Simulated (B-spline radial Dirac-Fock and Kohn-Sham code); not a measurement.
# Core-level shifts of mendelevium with charge state

Calculated with a radial atomic solver, using multi-electron Dirac-Fock with separately optimised hole states, Breit and Lamb-shift corrections added in first order. Each ion is free and in its tabulated ground configuration. The model has no electron correlation.

Reference: Md⁴⁸⁺, [Kr] 4d10 4f7, with 3p3/2 7672.8 eV, 4s 3984.5 eV, 4p1/2 3783.5 eV, 4d5/2 2949.1 eV, 4f 2560.0 eV, Kα1 (K-L3) 124185.2 eV, Kβ1 (K-M3) 140035.8 eV, Lα1 (L3-M5) 16783.7 eV. Shifts from it, in eV (a dash: the subshell is empty, belongs to an open shell averaged over j, or its hole state is left out as unreliable):

| ion | configuration | 3p3/2 | 4s | 4p1/2 | 4d5/2 | 4f | Kα1 | Kβ1 | Lα1 |
| --- | --- | --- | --- | --- | --- | --- | --- | --- | --- |
| Md⁴⁹⁺ | [Kr] 4d10 4f6 | +97.8 | +82.7 | +82.9 | +78.2 | +83.8 | -2.12 | -0.07 | +1.38 |
| Md⁵⁰⁺ | [Kr] 4d10 4f5 | +196.8 | +166.2 | +166.6 | +157.2 | +168.6 | -4.29 | +0.01 | +2.90 |
| Md⁵¹⁺ | [Kr] 4d10 4f4 | +297.1 | +250.5 | +251.1 | +237.0 | +254.4 | -6.51 | +0.24 | +4.57 |
| Md⁵²⁺ | [Kr] 4d10 4f3 | +398.7 | +335.6 | +336.5 | +317.7 | +341.2 | -8.76 | +0.63 | +6.39 |

Over this range M3 (3p3/2) moves by +398.7 eV and Kα1 by -8.8 eV: a line is a difference of two levels that shift in the same direction.
